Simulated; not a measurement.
Task: Valence configurations of At+. Calculated with a radial shooting solver on a logarithmic mesh with Libxc functionals: scalar-relativistic Kohn-Sham, LDA (Slater exchange, Perdew-Wang correlation), spin-unpolarised, spherical densities, finite nucleus; Fermi nuclear charge, rms radius 5.5391 fm. Order these by energy: [Xe] 4f14 5d9 6s2 6p5; [Xe] 4f14 5d9.5 6s1 6p5.5; [Xe] 4f14 5d10 6s1.5 6p4.5; [Xe] 4f14 5d10 6s1 6p5; [Xe] 4f14 5d9.5 6s2 6p4.5; [Xe] 4f12.5 5d10 6s2 6p5.5; [Xe] 4f13 5d10 6s2 6p5; [Hg] 6p4.

Result: From the lowest, in eV above it: [Hg] 6p4 0.000; [Xe] 4f14 5d10 6s1.5 6p4.5 6.769; [Xe] 4f14 5d10 6s1 6p5 13.615; [Xe] 4f14 5d9.5 6s2 6p4.5 17.461; [Xe] 4f14 5d9.5 6s1 6p5.5 31.517; [Xe] 4f14 5d9 6s2 6p5 35.830; [Xe] 4f13 5d10 6s2 6p5 199.42; [Xe] 4f12.5 5d10 6s2 6p5.5 306.88. NIST lists [Hg] 6p4 as the ground configuration; this level of theory agrees among the configurations tried. The energies are those of spherical spin-averaged densities, not of single terms.

Time and hardware: 8 timed runs behind this needed 0.14 to 0.15 s of wall time each (median 0.14 s), on one thread (processor not recorded).
